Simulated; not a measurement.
Ideal-gas functions of CH5NOSi, SMILES `N=C[SiH2]O` at 400 K and 1 bar, from a frequency run at PBE0-D4/def2-TZVP.

Molar mass 75.14 g/mol, point group Cs (symmetry number 1), electronic degeneracy 1, moments of inertia 45.596, 108.269, 148.005 u Å². Harmonic wavenumbers (cm⁻¹, unscaled): 141, 188, 429, 439, 470, 651, 712, 770, 828, 922, 981, 998, 1147, 1185, 1395, 1676, 2216, 2223, 3016, 3444, 3755.

Use S(trans) = R[1.5 ln M + 2.5 ln T − 1.1517]; rotational temperatures θ = 24.2544 K / I; S(rot) = R[ln(√π/σ · √(T³/θAθBθC)) + 1.5]; for each mode x = 1.438777 ν̃/T, S = R[x/(eˣ − 1) − ln(1 − e⁻ˣ)] and H = RT x/(eˣ − 1); 1 cm⁻¹ = 0.0119627 kJ/mol; R = 8.31446 J/(mol·K).

By hand: the entropy, in J/(mol·K).

Translation 168.8. Rotation: θ = 0.5319, 0.224, 0.1639 K, giving 108.3. Vibration, mode by mode: 14.05, 11.72, 5.49, 5.33, 4.87, 2.91, 2.45, 2.08, 1.76, 1.35, 1.13, 1.08, 0.70, 0.62, 0.33, 0.14, 0.03, 0.03, 0.00, 0.00, 0.00, in all 56.1. Electronic 0.0. Sum 333.2 J/(mol·K).

By hand: H − E and G − E in kJ/mol, counted from the electronic energy.

Zero-point energy ½ × 27586 × 0.0119627 = 165.0; thermal vibration 13.3; translation, rotation and pV give 4 RT = 13.3. H − E = 191.6 kJ/mol, and G − E = 191.6 − 400 × 333.2/1000 = 58.3 kJ/mol.

Vibration gives 17 % of the entropy, 14.0 J/(mol·K) of it from the mode under 150 cm⁻¹: soft modes count most, and the harmonic formula is weakest for them. The sum counts one conformer and one mirror image; others add a mixing term.

Wall-clock times of runs on this molecule (9 atoms): PBE0-D4/def2-TZVP relaxation, 26 s; PBE0-D4/def2-TZVP vibrational analysis, 2 min. They ran on 2 threads of Arm Neoverse V2. The hosts were shared, and the program was a development build.
